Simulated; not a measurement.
The numbers below are computed, except where a source is named.
Ar V, configuration [Ne] 3s2 3p1.75 4f0.25 (fractional occupations, a model configuration). Code: a radial shooting solver on a logarithmic mesh with Libxc functionals. Model: non-relativistic Kohn-Sham, OLYP, spin-polarised, spherical densities, point nucleus; open shells are filled with parallel spins first.

Local quantities along the radius. ELF = 1/(1 + alpha^2) is the electron localisation function; alpha = (tau - tau_W)/tau_unif compares the Pauli kinetic energy density with that of the uniform gas (summed over spins).

```
   r/bohr * ELF (the largest magnitude, 1, reaches the edge; | marks zero)
 0.003642 |                                                      *
 0.004743 |                                                      *
 0.006176 |                                                      *
 0.008042 |                                                      *
  0.01056 |                                                      *
  0.01374 |                                                      *
   0.0179 |                                                      *
   0.0233 |                                                      *
  0.03035 |                                                      *
  0.03951 |                                                      *
  0.05145 |                                                     *
    0.067 |                                                   *
  0.08724 |                                        *
   0.1145 |                   *
   0.1491 |            *
   0.1942 |                       *
   0.2528 |                                        *
   0.3292 |                                              *
   0.4286 |                                             *
   0.5582 |                          *
   0.7268 |     *
   0.9464 |                   *
    1.242 |                                              *
    1.617 |                                            *
    2.106 |           *
    2.743 *
    3.571 *
     4.65 *
    6.055 *
    7.884 *
```

On this mesh the ELF has minima near r = 0.15, 0.73 bohr, which separate the shells, and maxima near 0.38 (0.86), 1.4 (0.88).

The calculation behind this took 0.15 s (wall time) on one thread (processor not recorded).
